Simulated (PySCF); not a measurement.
PySCF input for ClH7OSi3, SMILES O([SiH3])[SiH2][SiH2]Cl, PBE/def2-TZVP. Coordinates come from a B3LYP-D3(BJ)/def2-SVP optimisation. This is a generated structure with no PubChem entry under its InChIKey; it may be hypothetical. The values are those of a single conformer.

```python
import numpy as np
from pyscf import gto, scf, dft, lo
from pyscf.data import radii
from pyscf.prop.polarizability import rks as pol

mol = gto.M(
    atom='''
    Si   -2.87717114    0.72102469    0.44826635
    O    -1.78340328    0.47195423   -0.77595161
    Si   -0.20662363    0.07744761   -1.13857680
    Si    1.04476359   -0.28660443    0.82115347
    Cl    2.97073511   -0.75529556    0.14463213
    H    -3.39004191    2.11678641    0.38877391
    H    -4.00955995   -0.23489341    0.31282970
    H    -2.19921715    0.50033365    1.76292568
    H    -0.17733720   -1.16235965   -1.96465721
    H     0.42227424    1.18578363   -1.91087421
    H     0.53730447   -1.42648859    1.63541498
    H     1.12774360    0.91907846    1.69265165
    ''',
    basis='def2-TZVP',
    charge=0,
    spin=0,
    max_memory=1600,
    verbose=4,
)
mf = dft.RKS(mol, xc='pbe').density_fit(auxbasis='def2-universal-jkfit')
mf.grids.level = 3
mf.conv_tol = 1e-10
mf.max_cycle = 100
mf.kernel()
mf.analyze()

# [left out here: the lines that compute and print the populations, bond orders and multipoles]
```

It prints:

```
PySCF version 2.14.0

[INPUT] verbose = 4
[INPUT] num. atoms = 12
[INPUT] num. electrons = 74
[INPUT] charge = 0
[INPUT] spin (= nelec alpha-beta = 2S) = 0
[INPUT] symmetry False subgroup None
[INPUT] Mole.unit = angstrom
[INPUT] Symbol           X                Y                Z      unit          X                Y                Z       unit  Magmom
[INPUT]  1 Si    -2.877171140000   0.721024690000   0.448266350000 AA   -5.437065468103   1.362539193149   0.847100632358 Bohr   0.0
[INPUT]  2 O     -1.783403280000   0.471954230000  -0.775951610000 AA   -3.370143768851   0.891864238030  -1.466336028815 Bohr   0.0
[INPUT]  3 Si    -0.206623630000   0.077447610000  -1.138576800000 AA   -0.390462071563   0.146354771902  -2.151598323784 Bohr   0.0
[INPUT]  4 Si     1.044763590000  -0.286604430000   0.821153470000 AA    1.974317050017  -0.541603878787   1.551755164536 Bohr   0.0
[INPUT]  5 Cl     2.970735110000  -0.755295560000   0.144632130000 AA    5.613875746530  -1.427301751500   0.273315114512 Bohr   0.0
[INPUT]  6 H     -3.390041910000   2.116786410000   0.388773910000 AA   -6.406250760697   4.000146579101   0.734676214276 Bohr   0.0
[INPUT]  7 H     -4.009559950000  -0.234893410000   0.312829700000 AA   -7.576970185525  -0.443884213365   0.591162456630 Bohr   0.0
[INPUT]  8 H     -2.199217150000   0.500333650000   1.762925680000 AA   -4.155918101947   0.945493569404   3.331446713163 Bohr   0.0
[INPUT]  9 H     -0.177337200000  -1.162359650000  -1.964657210000 AA   -0.335118739697  -2.196541396745  -3.712664055552 Bohr   0.0
[INPUT] 10 H      0.422274240000   1.185783630000  -1.910874210000 AA    0.797982663059   2.240806303693  -3.611028915395 Bohr   0.0
[INPUT] 11 H      0.537304470000  -1.426488590000   1.635414980000 AA    1.015358293805  -2.695672754917   3.090486412211 Bohr   0.0
[INPUT] 12 H      1.127743600000   0.919078460000   1.692651650000 AA    2.131126542731   1.736806576387   3.198648042793 Bohr   0.0

nuclear repulsion = 412.89525400317
[...]
MO #194 energy= 5.01132945459886   occ= 0
MO #195 energy= 5.06440799646889   occ= 0
MO #196 energy= 5.06516526123519   occ= 0
MO #197 energy= 5.16946634140036   occ= 0
MO #198 energy= 5.17342139383789   occ= 0
MO #199 energy= 5.2318128801531    occ= 0
MO #200 energy= 6.00128646364142   occ= 0
MO #201 energy= 6.02012762755416   occ= 0
MO #202 energy= 6.02546217189781   occ= 0
MO #203 energy= 6.05630682235679   occ= 0
MO #204 energy= 6.08732806361612   occ= 0
MO #205 energy= 6.11395315515128   occ= 0
MO #206 energy= 6.19112873866774   occ= 0
MO #207 energy= 6.25859075104959   occ= 0
MO #208 energy= 6.2991948697962    occ= 0
MO #209 energy= 6.35768155117105   occ= 0
MO #210 energy= 6.49399726919372   occ= 0
MO #211 energy= 6.53091515451211   occ= 0
MO #212 energy= 6.68810628263149   occ= 0
MO #213 energy= 6.92304868842683   occ= 0
MO #214 energy= 10.2789847826131   occ= 0
MO #215 energy= 10.5541903077978   occ= 0
MO #216 energy= 10.5544603773122   occ= 0
MO #217 energy= 10.8605833809768   occ= 0
MO #218 energy= 10.9214531250346   occ= 0
MO #219 energy= 11.0109478409731   occ= 0
MO #220 energy= 24.657116482005    occ= 0
MO #221 energy= 43.2286286039501   occ= 0
 ** Mulliken pop on meta-lowdin orthogonal AOs  **
 ** Mulliken pop  **
pop of  0 Si 1s           1.99998
pop of  0 Si 2s           1.99956
pop of  0 Si 3s           1.04779
pop of  0 Si 4s           0.00444
pop of  0 Si 5s           0.00035
pop of  0 Si 2px          1.99979
pop of  0 Si 2py          1.99980
pop of  0 Si 2pz          1.99978
pop of  0 Si 3px          0.69365
pop of  0 Si 3py          0.84940
pop of  0 Si 3pz          0.62343
pop of  0 Si 4px          0.00845
pop of  0 Si 4py          0.01053
pop of  0 Si 4pz          0.01025
pop of  0 Si 5px          0.00115
pop of  0 Si 5py          0.00057
pop of  0 Si 5pz          0.00149
pop of  0 Si 6px          0.00014
pop of  0 Si 6py          0.00008
pop of  0 Si 6pz          0.00014
pop of  0 Si 3dxy         0.01167
pop of  0 Si 3dyz         0.00631
pop of  0 Si 3dz^2        0.01298
pop of  0 Si 3dxz         0.00677
pop of  0 Si 3dx2-y2      0.00739
pop of  0 Si 4dxy         0.00217
pop of  0 Si 4dyz         0.00044
pop of  0 Si 4dz^2        0.00259
pop of  0 Si 4dxz         0.00183
pop of  0 Si 4dx2-y2      0.00097
pop of  0 Si 4f-3         0.00053
pop of  0 Si 4f-2         0.00009
pop of  0 Si 4f-1         0.00021
pop of  0 Si 4f+0         0.00028
pop of  0 Si 4f+1         0.00095
pop of  0 Si 4f+2         0.00005
pop of  0 Si 4f+3         0.00054
pop of  1 O 1s            1.99993
pop of  1 O 2s            1.61440
pop of  1 O 3s            0.00089
pop of  1 O 4s            0.00090
pop of  1 O 5s            0.00010
pop of  1 O 2px           1.60086
pop of  1 O 2py           1.81159
pop of  1 O 2pz           1.73357
pop of  1 O 3px           0.00237
pop of  1 O 3py           0.00565
pop of  1 O 3pz           0.00474
pop of  1 O 4px           0.00168
pop of  1 O 4py           0.00050
pop of  1 O 4pz           0.00101
pop of  1 O 3dxy          0.00060
pop of  1 O 3dyz          0.00097
pop of  1 O 3dz^2         0.00142
pop of  1 O 3dxz          0.00205
pop of  1 O 3dx2-y2       0.00142
pop of  1 O 4dxy          0.00012
pop of  1 O 4dyz          0.00017
pop of  1 O 4dz^2         0.00022
pop of  1 O 4dxz          0.00029
pop of  1 O 4dx2-y2       0.00024
pop of  1 O 4f-3          0.00027
pop of  1 O 4f-2          0.00020
pop of  1 O 4f-1          0.00003
pop of  1 O 4f+0          0.00011
pop of  1 O 4f+1          0.00038
pop of  1 O 4f+2          0.00034
pop of  1 O 4f+3          0.00028
pop of  2 Si 1s           1.99998
pop of  2 Si 2s           1.99957
pop of  2 Si 3s           1.06865
pop of  2 Si 4s           0.00347
pop of  2 Si 5s           0.00037
pop of  2 Si 2px          1.99978
pop of  2 Si 2py          1.99980
pop of  2 Si 2pz          1.99979
pop of  2 Si 3px          0.51287
pop of  2 Si 3py          0.85380
pop of  2 Si 3pz          0.86706
pop of  2 Si 4px          0.00956
pop of  2 Si 4py          0.00949
pop of  2 Si 4pz          0.00832
pop of  2 Si 5px          0.00192
pop of  2 Si 5py          0.00054
pop of  2 Si 5pz          0.00032
pop of  2 Si 6px          0.00017
pop of  2 Si 6py          0.00008
pop of  2 Si 6pz          0.00007
pop of  2 Si 3dxy         0.01225
pop of  2 Si 3dyz         0.00615
pop of  2 Si 3dz^2        0.00564
pop of  2 Si 3dxz         0.01437
pop of  2 Si 3dx2-y2      0.00864
pop of  2 Si 4dxy         0.00149
pop of  2 Si 4dyz         0.00274
pop of  2 Si 4dz^2        0.00082
pop of  2 Si 4dxz         0.00176
pop of  2 Si 4dx2-y2      0.00213
pop of  2 Si 4f-3         0.00030
pop of  2 Si 4f-2         0.00066
pop of  2 Si 4f-1         0.00020
pop of  2 Si 4f+0         0.00031
pop of  2 Si 4f+1         0.00063
pop of  2 Si 4f+2         0.00109
pop of  2 Si 4f+3         0.00035
pop of  3 Si 1s           1.99998
pop of  3 Si 2s           1.99957
pop of  3 Si 3s           1.14147
pop of  3 Si 4s           0.00446
pop of  3 Si 5s           0.00027
pop of  3 Si 2px          1.99977
pop of  3 Si 2py          1.99979
pop of  3 Si 2pz          1.99980
pop of  3 Si 3px          0.61830
pop of  3 Si 3py          0.87650
pop of  3 Si 3pz          0.90894
pop of  3 Si 4px          0.01064
pop of  3 Si 4py          0.00896
pop of  3 Si 4pz          0.00915
pop of  3 Si 5px          0.00043
pop of  3 Si 5py          0.00048
pop of  3 Si 5pz          0.00040
pop of  3 Si 6px          0.00004
pop of  3 Si 6py          0.00008
pop of  3 Si 6pz          0.00005
pop of  3 Si 3dxy         0.00823
pop of  3 Si 3dyz         0.00696
pop of  3 Si 3dz^2        0.00578
pop of  3 Si 3dxz         0.01183
pop of  3 Si 3dx2-y2      0.00733
pop of  3 Si 4dxy         0.00086
pop of  3 Si 4dyz         0.00288
pop of  3 Si 4dz^2        0.00072
pop of  3 Si 4dxz         0.00115
pop of  3 Si 4dx2-y2      0.00193
pop of  3 Si 4f-3         0.00047
pop of  3 Si 4f-2         0.00062
pop of  3 Si 4f-1         0.00027
pop of  3 Si 4f+0         0.00029
pop of  3 Si 4f+1         0.00073
pop of  3 Si 4f+2         0.00144
pop of  3 Si 4f+3         0.00053
pop of  4 Cl 1s           1.99999
pop of  4 Cl 2s           1.99964
pop of  4 Cl 3s           1.87004
pop of  4 Cl 4s           0.00112
pop of  4 Cl 5s           0.00020
pop of  4 Cl 2px          1.99987
pop of  4 Cl 2py          1.99989
pop of  4 Cl 2pz          1.99989
pop of  4 Cl 3px          1.58656
pop of  4 Cl 3py          1.91261
pop of  4 Cl 3pz          1.88962
pop of  4 Cl 4px          0.00193
pop of  4 Cl 4py          0.00166
pop of  4 Cl 4pz          0.00233
pop of  4 Cl 5px          0.00029
pop of  4 Cl 5py          0.00014
pop of  4 Cl 5pz          0.00018
pop of  4 Cl 6px          0.00007
pop of  4 Cl 6py          0.00014
pop of  4 Cl 6pz          0.00019
pop of  4 Cl 3dxy         0.00373
pop of  4 Cl 3dyz         0.00064
pop of  4 Cl 3dz^2        0.00206
pop of  4 Cl 3dxz         0.00489
pop of  4 Cl 3dx2-y2      0.00600
pop of  4 Cl 4dxy         0.00036
pop of  4 Cl 4dyz         0.00003
pop of  4 Cl 4dz^2        0.00018
pop of  4 Cl 4dxz         0.00032
pop of  4 Cl 4dx2-y2      0.00035
pop of  4 Cl 4f-3         0.00031
pop of  4 Cl 4f-2         0.00012
pop of  4 Cl 4f-1         0.00002
pop of  4 Cl 4f+0         0.00016
pop of  4 Cl 4f+1         0.00022
pop of  4 Cl 4f+2         0.00028
pop of  4 Cl 4f+3         0.00033
pop of  5 H 1s            1.08506
pop of  5 H 2s            0.00374
pop of  5 H 3s            0.00093
pop of  5 H 2px           0.00045
pop of  5 H 2py           0.00363
pop of  5 H 2pz           0.00016
pop of  6 H 1s            1.08485
pop of  6 H 2s            0.00375
pop of  6 H 3s            0.00092
pop of  6 H 2px           0.00221
pop of  6 H 2py           0.00182
pop of  6 H 2pz           0.00022
pop of  7 H 1s            1.09962
pop of  7 H 2s            0.00314
pop of  7 H 3s            0.00105
pop of  7 H 2px           0.00105
pop of  7 H 2py           0.00013
pop of  7 H 2pz           0.00288
pop of  8 H 1s            1.07467
pop of  8 H 2s            0.00392
pop of  8 H 3s            0.00096
pop of  8 H 2px           0.00020
pop of  8 H 2py           0.00258
pop of  8 H 2pz           0.00118
pop of  9 H 1s            1.07458
pop of  9 H 2s            0.00392
pop of  9 H 3s            0.00096
pop of  9 H 2px           0.00064
pop of  9 H 2py           0.00229
pop of  9 H 2pz           0.00103
pop of  10 H 1s           1.05722
pop of  10 H 2s           0.00381
pop of  10 H 3s           0.00081
pop of  10 H 2px          0.00038
pop of  10 H 2py          0.00222
pop of  10 H 2pz          0.00101
pop of  11 H 1s           1.05729
pop of  11 H 2s           0.00381
pop of  11 H 3s           0.00081
pop of  11 H 2px          0.00022
pop of  11 H 2py          0.00224
pop of  11 H 2pz          0.00116
 [note: PySCF takes these on meta-Lowdin orbitals]
 ** Mulliken atomic charges  **
charge of    0Si =      0.69347
charge of    1O =     -0.78733
charge of    2Si =      0.60485
charge of    3Si =      0.36890
charge of    4Cl =     -0.28638
charge of    5H =     -0.09396
charge of    6H =     -0.09376
charge of    7H =     -0.10787
charge of    8H =     -0.08351
charge of    9H =     -0.08342
charge of   10H =     -0.06546
charge of   11H =     -0.06553
Dipole moment(X, Y, Z, Debye): -1.36806,  0.33300,  0.45402
Mulliken charges [ 0.2525 -0.3182  0.2436  0.185  -0.23   -0.0248 -0.0247 -0.0379 -0.0178
 -0.0177 -0.005  -0.0051] spin [0. 0. 0. 0. 0. 0. 0. 0. 0. 0. 0. 0.]
lowdin charges [ 0.1357 -0.0063  0.0474 -0.1375  0.1889 -0.0401 -0.0401 -0.041  -0.0249
 -0.0248 -0.0287 -0.0287] spin [0. 0. 0. 0. 0. 0. 0. 0. 0. 0. 0. 0.]
meta_lowdin charges [ 0.6935 -0.7873  0.6049  0.3689 -0.2864 -0.094  -0.0938 -0.1079 -0.0835
 -0.0834 -0.0655 -0.0655] spin [0. 0. 0. 0. 0. 0. 0. 0. 0. 0. 0. 0.]
IAO charges [ 0.8227 -0.8446  0.6988  0.444  -0.3076 -0.1274 -0.1271 -0.1416 -0.1144
 -0.1143 -0.0942 -0.0943] spin [0. 0. 0. 0. 0. 0. 0. 0. 0. 0. 0. 0.]
bond order Si1-O2: Mayer 1.166, Wiberg (Lowdin) 1.605
bond order Si1-Si3: Mayer 0.065, Wiberg (Lowdin) 0.204
bond order O2-Si3: Mayer 1.164, Wiberg (Lowdin) 1.583
bond order Si3-Si4: Mayer 0.917, Wiberg (Lowdin) 1.115
bond order Si3-Cl5: Mayer 0.047, Wiberg (Lowdin) 0.103
bond order Si4-Cl5: Mayer 1.130, Wiberg (Lowdin) 1.800
bond order Si1-H6: Mayer 0.938, Wiberg (Lowdin) 0.968
bond order Si1-H7: Mayer 0.938, Wiberg (Lowdin) 0.968
bond order Si1-H8: Mayer 0.926, Wiberg (Lowdin) 0.954
bond order Si3-H9: Mayer 0.916, Wiberg (Lowdin) 0.928
bond order Si3-H10: Mayer 0.916, Wiberg (Lowdin) 0.928
bond order Si4-H11: Mayer 0.913, Wiberg (Lowdin) 0.945
bond order Si4-H12: Mayer 0.913, Wiberg (Lowdin) 0.945
dipole / D [-1.3681  0.333   0.454 ] traceless quadrupole (Buckingham) / D A [[-2.9084  1.1666 -2.1668]
 [ 1.1666  1.1875  0.5442]
 [-2.1668  0.5442  1.721 ]]
ESP charges [ 0.2831 -0.2332  0.2731  0.0255 -0.12   -0.0504 -0.0501 -0.0513 -0.0482
 -0.0484  0.01    0.0099]
Isotropic polarizability 97.6283021022
Polarizability anisotropy 29.2915502001
```

The run converged. The polarizabilities are in bohr³. The anisotropy that PySCF prints uses only the diagonal elements of the tensor in the input frame; the off-diagonal ones are not negligible here (xy = -8.88 bohr³), so the rotationally invariant anisotropy is larger.

Cost: roughly 80 core-seconds.
